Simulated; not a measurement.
Consider the formal exchange of groups at the Si–Cl bond: `Cl[SiH2]CBr` + BH₃ → `B[SiH2]CBr` + HCl.

Program: an electronic-structure code. Geometries: PBE0-D4/def2-TZVP. ΔE: electronic, gas phase. CCSD(T)/CBS adds triple-zeta CCSD(T) − MP2 to the extrapolated MP2 energy (def2 sets, frozen cores). This one scheme is used for every species. DFT in def2-TZVPP. B3LYP here is the variant with VWN-RPA as its local correlation; programs differ in this. For Br outer-core shells are correlated without core-valence functions, which leaves a few kJ/mol of doubt a bond. Scalar relativity is left out up to krypton. Each species was taken in one conformer, which may not be the lowest.

(1) Is it downhill or uphill in electronic energy at CCSD(T)/CBS, and by how much? (Best estimate.)

(2) What do these levels give: r2SCAN-D4, PBE0-D4, B3LYP-D4, B2PLYP, PBE, PBE0, HF/def2-TZVPP, SCS-MP2/def2-TZVPP, HF/def2-QZVPP, MP2/def2-QZVPP, SCS-MP2/def2-QZVPP, CCSD/CBS(def2)? (Estimate.)

Largest T1 diagnostic among the species: 0.010.

## Answers

(1) The program gave: Uphill: ΔE = +115.0 kJ/mol.

(2) The calculation gave: r2SCAN-D4 112.0, PBE0-D4 107.1, B3LYP-D4 114.9, B2PLYP 117.2, PBE 99.0, PBE0 105.8, HF/def2-TZVPP 128.9, SCS-MP2/def2-TZVPP 122.6, HF/def2-QZVPP 129.5, MP2/def2-QZVPP 126.2, SCS-MP2/def2-QZVPP 125.0, CCSD/CBS(def2) 116.0 kJ/mol.

In def2-TZVPP, CCSD(T) changes the Hartree–Fock value by −18.0 kJ/mol (the triples alone add −0.9 kJ/mol) and MP2 changes it by −5.3 kJ/mol. From PBE to PBE0 (25 % exact exchange), in def2-TZVPP and without D4, ΔE moves by +6.8 kJ/mol.

Wall times of runs on species here (2 to 10 atoms): PBE0-D4/def2-TZVPP single point (4 runs), 0.2 to 3.4 s each on 2 to 4 threads; CCSD(T)/def2-QZVPP single point (2 runs), 0.95 to 4.6 s each on 2 threads; PBE0-D4/def2-TZVP relaxation (4 runs), 0.65 to 28 s each on 2 to 4 threads; CCSD(T)/def2-TZVPP single point (4 runs), 0.25 s to 2.3 min each on 2 to 4 threads. They ran on Arm Neoverse V1 or Arm Neoverse V2 (where recorded). Some hosts were shared, and the program was a development build.
